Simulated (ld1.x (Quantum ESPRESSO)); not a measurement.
# Pseudopotential generation for Si: ultrasoft, PBE, non-relativistic.

| Property | Result |
| --- | --- |
| Element | silicon (Si) |
| Generator | ld1.x (Quantum ESPRESSO) 7.5 |
| Type | ultrasoft |
| Functional | PBE |
| Relativity | non-relativistic |
| Frozen core | [Ne] |
| Valence charge | 4 |
| Reference configuration | 3s2 3p1.5 (charge +0.5) |
| Partial waves | 3s (bound): rcut 1.05, rcutus 1.30 bohr; 3s channel at 1.9 Ry: rcut 1.05, rcutus 1.30 bohr; 3p (bound): rcut 1.60, rcutus 2.05 bohr; 3p channel at 2.25 Ry: rcut 1.60, rcutus 2.05 bohr |
| Local potential | all-electron potential smoothed inside 1.05 bohr (lloc = -1) |
| Core correction | Bessel-smoothed model core inside 1.15 bohr |
| Augmentation charge | built from norm-conserving waves at rcut, not smoothed further |

All-electron outer shells of the reference configuration (PBE, non-relativistic, ld1.x):

```csv
shell,level (eV),outermost node (bohr),outermost maximum (bohr)
3s,-14.68,0.72,1.77
3p,-7.69,0.72,2.09
```

(1) Does this generation succeed?

## Answers

(1) No. ld1.x (Quantum ESPRESSO) 7.5 stopped with "run_pseudo: Errors in PS-KS equation": the pseudo-atom solver did not find the valence states with the expected number of nodes, which is the usual sign of a ghost state. Before that it printed "Warning: n=1, l=0 expected 0 nodes, found 1".

Time and hardware: the run behind this lasted 0.39 s of wall time on one thread (processor not recorded).
